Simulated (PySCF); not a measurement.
`F[PH+](F)Br`, [BrF2HP]+, charge +1

Molfile (atoms numbered from 1):
```
BrF2HP
     RDKit          3D

  5  4  0  0  0  0  0  0  0  0999 V2000
   -0.6272    1.2405   -0.6823 F   0  0  0  0  0  0  0  0  0  0  0  0
   -0.0774    0.0010    0.0439 P   0  0  0  0  0  0  0  0  0  0  0  0
   -0.6546   -1.2101   -0.7085 F   0  0  0  0  0  0  0  0  0  0  0  0
    1.9986   -0.0222   -0.0052 Br  0  0  0  0  0  0  0  0  0  0  0  0
   -0.6308   -0.0069    1.3345 H   0  0  0  0  0  0  0  0  0  0  0  0
  1  2  1  0
  2  3  1  0
  2  4  1  0
  2  5  1  0
M  CHG  1   2   1
M  END
```

Computed with GIAO wB97X-D/pcSseg-2 magnetisability, rotational g tensor and spin-rotation constants, non-relativistic, gas phase in PySCF. Geometry: PBE0-D3(BJ)/def2-SVP.

The calculation is non-relativistic, which matters for the atoms heavier than Zn. For an ion the centre-of-mass motion in the field is neglected.

Problem. Give the nuclear spin-rotation constants along the inertial axes (H = +C I·J) beside the isotropic shieldings.

Solution. Rotational constants 7.5394, 2.1626, 1.7999 GHz.
```tsv
atom	isotope	Caa (kHz)	Cbb (kHz)	Ccc (kHz)	mean (kHz)	σ (ppm)
F1	19F	10.457	2.526	3.038	5.340	220.1
P2	31P	12.723	4.088	3.752	6.854	188.2
F3	19F	10.458	2.525	3.038	5.340	220.1
Br4	79Br	6.025	4.777	4.236	5.013	1948.8
H5	1H	-0.814	-0.244	0.102	-0.319	22.4
```
For the geometry as given, no vibrational averaging.

The PySCF run behind this (5 atoms in its input) took 25 s (wall time) on one thread of Arm Neoverse V1, with a peak memory of 0.81 GiB. The host was shared with other jobs.
